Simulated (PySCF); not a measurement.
Two species compared at the same levels of theory.

First species: C3H5F3NP.
Numbering: `[CH2:1]=[CH:2][P:3]([NH2:4])[C:5]([F:6])([F:7])[F:8]` (hydrogens: H9, H10 on C1; H11 on C2; H12, H13 on N4)

Second species: C4H8F2.
Structure used (GFN2-xTB), in Å, numbered top down from 1:
```xyz
14
C4H8F2 angstrom
C      1.2917    0.5833    0.7598
C      0.7166    0.3617   -0.6300
F      1.7237   -0.1374   -1.4371
C     -0.4537   -0.6282   -0.6646
C     -1.5236   -0.3484    0.3789
F     -1.0432   -0.5522   -1.9144
H      1.5118   -0.3702    1.2335
H      2.2179    1.1454    0.6700
H      0.5984    1.1464    1.3752
H      0.4067    1.3087   -1.0906
H     -0.0679   -1.6526   -0.5800
H     -2.3864   -0.9773    0.1731
H     -1.1568   -0.5718    1.3751
H     -1.8360    0.6920    0.3289
```

Levels: CAM-B3LYP/def2-SVPD for dipole moment, HOMO energy, LUMO energy, HOMO–LUMO gap, static isotropic polarisability and electronic spatial extent ⟨r²⟩ about the centre of nuclear charge; TDDFT CAM-B3LYP/def2-SVPD for lowest singlet excitation; TDA CAM-B3LYP/def2-SVPD for lowest triplet excitation (Tamm–Dancoff); GFN2-xTB for rotational constant A and rotational constant C. Geometries: GFN2-xTB. All species are isolated and taken at one optimised geometry, non-relativistic unless stated; the electronic structure was computed with PySCF and density fitting.

Dipoles, sizes and rotational constants follow the conformer. The torsions of the flexible species, by atom-mapped SMILES:
- `[CH2:1]=[CH:2][P:3]([NH2:4])[C:5]([F:6])([F:7])[F:8]`: C1–C2–P3–N4 -26°, C2–P3–C5–F6 -59°, H–N4–P3–C2 170°, H–N4–P3–C2 -55°
- `[CH3:1][C@@H:2]([F:3])[C@@H:4]([CH3:5])[F:6]`: C1–C2–C4–C5 49°

| property | column X | column Y |
| --- | --- | --- |
| dipole moment | 2.21 D | 3.23 D |
| HOMO energy | -8.65 eV | -10.62 eV |
| LUMO energy | 0.51 eV | 1.26 eV |
| HOMO–LUMO gap | 9.16 eV | 11.88 eV |
| lowest singlet excitation | 6.21 eV | 9.05 eV |
| lowest triplet excitation (Tamm–Dancoff) | 4.20 eV | 8.90 eV |
| static isotropic polarisability | 72.2 au | 51.6 au |
| electronic spatial extent ⟨r²⟩ about the centre of nuclear charge | 1060 bohr² | 629 bohr² |
| rotational constant A | 2.635 GHz | 4.637 GHz |
| rotational constant C | 1.166 GHz | 1.954 GHz |

Question: Which column belongs to which species?

Answer: Column X is the first species and column Y the second. The first has 13 atoms and 72 electrons, the second 14 and 50.

Question: How does each property change from the first species to the second?

Answer: dipole moment +1.02 D; HOMO energy -1.97 eV; LUMO energy +0.75 eV; HOMO–LUMO gap +2.72 eV; lowest singlet excitation +2.84 eV; lowest triplet excitation (Tamm–Dancoff) +4.70 eV; static isotropic polarisability -20.6 au; electronic spatial extent ⟨r²⟩ about the centre of nuclear charge -431 bohr²; rotational constant A +2.002 GHz; rotational constant C +0.788 GHz.

On the first: S1 lies 2.95 eV below the HOMO–LUMO gap; its leading configuration is HOMO→LUMO, weight 0.85.

On the second: The dipole equals about 10.8 × 10⁻³⁰ C·m (1 D = 3.33564 × 10⁻³⁰ C·m). The principal polarisabilities are 47.2, 52.0 and 55.4 au; their mean is the isotropic value.

Time and hardware: of two timed runs behind this (TDDFT CAM-B3LYP/def2-SVPD; inputs of 13 to 14 atoms), the shorter took 30 s of wall time and the longer 90 s, on one thread (processor not recorded).
